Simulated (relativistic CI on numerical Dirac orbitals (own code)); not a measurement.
## Sensitivity of the levels of Ds LXX to α and to the nuclear radius

Computed by Dirac-Coulomb-Breit CI, KLI orbitals optimised for each configuration, derivatives by finite differences, unscaled Slater integrals, QED left out (own radial code, finite nucleus).

Configuration list (outside the closed core [Ar] 3d10): 4s2 4p6 4d5, 4s2 4p6 4d4 4f, 4s2 4p4 4d7, 4s 4p6 4d6, 4p6 4d7, 4s2 4p6 4d4 5s, 4s2 4p6 4d3 5s2, 4p6 4d5 5s2. Levels of other configurations are missing.

With x = (α/α₀)² − 1 an excitation energy changes as ω = ω₀ + qx; K = 2q/ω₀ is the relative enhancement. Terms are leading LS components, so labels can repeat. The field-shift factor is F = δν/δ⟨r²⟩ for the transition from the lowest level.

Lowest level 4s2 4p6 4d5 2D_5/2.

```
              Level  ω₀ (cm⁻¹)   q (cm⁻¹)     K  F (GHz/fm²)
 4s2 4p6 4d5 6S_5/2    1077006  1.211e+06  2.25          300
 4s2 4p6 4d5 4G_7/2    1141199  1.206e+06  2.11          300
 4s2 4p6 4d5 4D_3/2    1149813  1.211e+06  2.11          297
4s2 4p6 4d5 2H_11/2    1154611  1.198e+06  2.08          308
 4s2 4p6 4d5 2G_9/2    1185479  1.206e+06  2.03          304
 4s2 4p6 4d5 2D_5/2    1206954  1.211e+06  2.01          301
 4s2 4p6 4d5 2F_7/2    1229198  1.209e+06  1.97          300
 4s2 4p6 4d5 2S_1/2    1236584  1.223e+06  1.98          297
 4s2 4p6 4d5 2D_3/2    1337118  1.223e+06  1.83          310
 4s2 4p6 4d5 6S_5/2    2206870  2.421e+06  2.19          593
 4s2 4p6 4d5 4D_7/2    2262643   2.42e+06  2.14          595
4s2 4p6 4d5 4G_11/2    2270305  2.411e+06  2.12          604
 4s2 4p6 4d5 4G_9/2    2278589  2.415e+06  2.12          598
 4s2 4p6 4d5 4D_1/2    2302072  2.425e+06  2.11          595
4s2 4p6 4d5 2I_13/2    2304144  2.405e+06  2.09          609
 4s2 4p6 4d5 4P_3/2    2309394  2.425e+06   2.1          598
 4s2 4p6 4d5 2F_5/2    2316735   2.42e+06  2.09          596
 4s2 4p6 4d5 2H_9/2    2350158  2.418e+06  2.06          605
 4s2 4p6 4d5 2G_7/2    2363945  2.417e+06  2.04          598
 4s2 4p6 4d5 4F_5/2    2370364  2.423e+06  2.04          603
 4s2 4p6 4d5 2D_3/2    2371079   2.42e+06  2.04          590
 4s2 4p6 4d5 4P_1/2    2406607  2.425e+06  2.02          596
 4s2 4p6 4d5 2G_7/2    2411951   2.42e+06  2.01          605
```

At this charge energies of transitions that change n are usually good to better than 1 %, and those within a shell (Δn = 0) to a few per cent.
